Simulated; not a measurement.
Valence configurations of Cf I (all share [Rn]). Method: scalar-relativistic Kohn-Sham, PBEsol, spin-unpolarised, spherical densities, point nucleus; computed with a radial shooting solver on a logarithmic mesh with Libxc functionals. Energies are relative to 5f10 7s2; eigenvalues in eV.

valence,E (eV),e(5f),e(6d),e(7p),e(7s)
5f10 7s2,0.000,-4.091,-,-,-4.003
5f8 6d2 7s2,13.112,-12.473,-2.735,-,-5.177
5f9 7s2 7p1,6.156,-11.022,-,-1.935,-6.106
5f10 7p2,6.849,-7.521,-,-2.260,-
5f10 7s1 7p1,3.294,-5.907,-,-1.660,-5.088
5f11 7s1,1.513,-0.151,-,-,-3.081
5f10 7s1.5 7p0.5,1.613,-5.032,-,-1.284,-4.583
5f10 6d1 7s1,3.220,-3.934,-0.809,-,-4.031
5f9.5 7s2 7p0.5,2.345,-7.503,-,-1.429,-5.094
5f8 7s2 7p2,18.469,-18.317,-,-2.829,-7.988

NIST lists [Rn] 5f10 7s2 as the ground configuration; this level of theory agrees among the configurations tried. The energies are those of spherical spin-averaged densities, not of single terms.

Run times: 10 timed runs behind this took 0.26 to 1.5 s of wall time each (median 0.29 s), on one thread (processor not recorded).
